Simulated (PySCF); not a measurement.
C$_{4}$H$_{16}$CuN$_{4}$ (SMILES C1C[NH2]->[Cu+2]2(<-[NH2]1)<-[NH2]CC[NH2]->2), charge +2, doublet, geometry from GFN2-xTB (such geometries of metal compounds can be far from the true shape). Base run: DF-WB97X/6-31G (PySCF).

The PySCF input:
```python
from pyscf import gto, scf, dft

mol = gto.Mole()
mol.atom = '''
    Cu    0.00000000   -0.00000000   -0.00000000
    C     0.50924227    2.82251707    0.31848481
    C     1.75678233    2.26313967   -0.34536581
    N     1.88318899    0.85075420    0.06750223
    N    -0.62703332    1.96844581   -0.08240354
    H     0.35017150    3.86557784    0.02853921
    H     0.60718824    2.78206317    1.40574021
    H     2.63982099    2.84488570   -0.06400837
    H     1.65693386    2.29932378   -1.43259865
    H     2.19234726    0.81236032    1.04071425
    H     2.60239690    0.39202038   -0.49142067
    H    -0.86614233    2.16405180   -1.05644653
    H    -1.44685370    2.20137426    0.47771289
    C    -1.75573471   -2.26714323   -0.32375933
    C    -0.51028989   -2.81851352    0.35064033
    N     0.62725138   -1.96927918   -0.05687932
    N    -1.88340706   -0.84992084    0.07178062
    H    -2.63966092   -2.84549740   -0.03822717
    H    -1.65248308   -2.31633277   -1.41016337
    H    -0.35033156   -3.86496613    0.07369633
    H    -0.61163902   -2.76505418    1.43702180
    H     0.86940547   -2.17652214   -1.02775847
    H     1.44530955   -2.19547320    0.50854851
    H    -2.19561041   -0.79988998    1.04349074
    H    -2.60085275   -0.39792144   -0.49484073
'''
mol.basis = '6-31g'
mol.charge = 2
mol.spin = 1
mol.verbose = 5
mol.build()

mf = dft.UKS(mol)
mf.xc = 'wb97x'
mf = mf.density_fit(auxbasis='def2-universal-jkfit')
mf.kernel()
mf.analyze()
```

Each row names what was changed in the base input (with any setting that the change needs).

| change | ΔE vs base (µEh) | grid points | electrons on the grid |
|---|---|---|---|
| base | 0.0 | 289648 | 95.00006 |
| small_rho_cutoff = 0 | 0.0 | 289648 | 95.00006 |
| grids.becke_scheme = stratmann | 1.5 | 289648 | 95.00007 |
| grids.level = 5 | -11.4 | 761744 | 95.00000 |
| grids.radi_method = mura_knowles | -7.5 | 277000 | 95.00006 |
| grids.level = 4 | -5.7 | 507648 | 95.00002 |
| grids.radi_method = delley | 4.1 | 312520 | 95.00006 |
| grids.atom_grid = (75, 302) | -102 | 362528 | 95.00011 |
| grids.atom_grid = (50, 194) | 579 | 164600 | 94.99984 |
| grids.atom_grid = (99, 590) | -24.5 | 807968 | 95.00002 |
| grids.level = 2 | -96.3 | 187792 | 95.00010 |

Open shells are given as the SCF converged; they aren't shown to be the lowest states, and a large step between rows can be another state.
